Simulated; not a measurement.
Reactions of C₂H₉NOSi, SMILES `C[SiH](N)CO`.

Gas-phase electronic energies from the program, PBE0-D4/def2-TZVP geometries. CCSD(T)/CBS is the MP2 limit (def2-TZVPP, def2-QZVPP) plus CCSD(T) − MP2 in def2-TZVPP, frozen cores. This one scheme is used for every species, atoms too. For atomizations the MP2-based limit and the directly extrapolated one differ by several kJ/mol either way, and by 10 to 25 for some Ge, Se and Sn compounds, so smaller differences from it don't rank the levels. Functionals use def2-TZVPP. No spin–orbit coupling; open shells (•) take unrestricted orbitals. Spin–orbit coupling would lower the free atoms: a little for C, O, Si. def2 core potentials past Kr. Bonds to W are less sure, by a few kJ/mol each and by 10 to 20 or more in all where they break to atoms, as the def2 sets lack core-valence functions. One conformer a species, not always the lowest.

```csv
reaction,CCSD(T)/CBS(def2) (eV)
`C[SiH](N)CO` → 2 C• + 9 H• + N• + O• + Si•,53.01
`C[SiH](N)CO` + `NBCl` → `OCNBCl` + `C[SiH2]N`,?
`C[SiH](N)CO` → `[CH2]` (triplet) + `C[SiH](N)O`,2.68
`C[SiH](N)CO` → `[CH2]` (triplet) + `N[SiH2]CO`,5.01
`C[SiH](N)CO` + CH₄ → `C[SiH](C)CO` + NH₃,0.66
`C[SiH](N)CO` + `NCO[SiH3]` → `C[SiH](N)N` + `OCCO[SiH3]`,-1.08
`C[SiH](N)CO` + `[OH][W](=[S])(=[S])[Cl]` → `C[O][W](=[S])(=[S])[Cl]` + `N[SiH2]CO`,0.90
`C[SiH](N)CO` → `CO[SiH](C)N`,-1.23
`C[SiH](N)CO` + H₂S → `C[SiH](N)CS` + H₂O,?
`C[SiH](N)CO` → `C[Si](C)(N)O`,?
```

Task: Fill in the missing values. (An estimate is asked.)

Result: The calculation gave: `C[SiH](N)CO` + `NBCl` → `OCNBCl` + `C[SiH2]N`: +0.42 eV; `C[SiH](N)CO` + H₂S → `C[SiH](N)CS` + H₂O: -0.63 eV; `C[SiH](N)CO` → `C[Si](C)(N)O`: -2.34 eV.

Largest T1 diagnostic: 0.022, for `[OH][W](=[S])(=[S])[Cl]`.

Wall times of runs on species here (3 to 15 atoms): PBE0-D4/def2-TZVPP single point (20 runs), 0.2 to 6.5 s each on 2 to 4 threads, plus one NVIDIA H100 GPU for one of the runs; CCSD(T)/def2-TZVPP single point (20 runs), 0.3 s to 18 min each on 2 to 4 threads, plus one NVIDIA H100 GPU for one of the runs. They ran on various AMD EPYC, Arm Neoverse and Intel Xeon processors (where recorded). Some hosts and some GPUs were shared, so the times are rough. The program was a development build.
